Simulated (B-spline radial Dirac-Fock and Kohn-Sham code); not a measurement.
**Atomic astatine: differential elastic cross section for positrons at 440 eV**

Model: relativistic (Dirac) partial waves in the static field of the Dirac-Fock atom, without polarisation or absorption potentials. Program: a radial B-spline solver.

```
θ (°)  dσ/dΩ (a₀²/sr)
    0             125
  0.5             125
    1             124
    2             118
    4            99.6
    8            53.5
   12            23.3
   16            10.3
   24            3.33
   32            1.59
   45           0.662
   60           0.324
   75           0.191
   90           0.127
  105          0.0929
  120          0.0729
  135          0.0608
  150          0.0537
  165          0.0498
  180          0.0486
```

The total elastic cross section is 14.7 a₀², the first transport cross section 1.87 a₀² and the second, weighted with (3/2) sin²θ, 3.36 a₀². The mean deflection is ⟨1 − cos θ⟩ = 0.128, and 3.3 % of the collisions scatter beyond 90°.

Phase shifts modulo π (rad) for κ = −1 to −5: -1.074, 0.113, 0.970, -1.565, -1.139.

Values without a named source are computed, but for edge energies of neutral atoms, which are taken from tables.
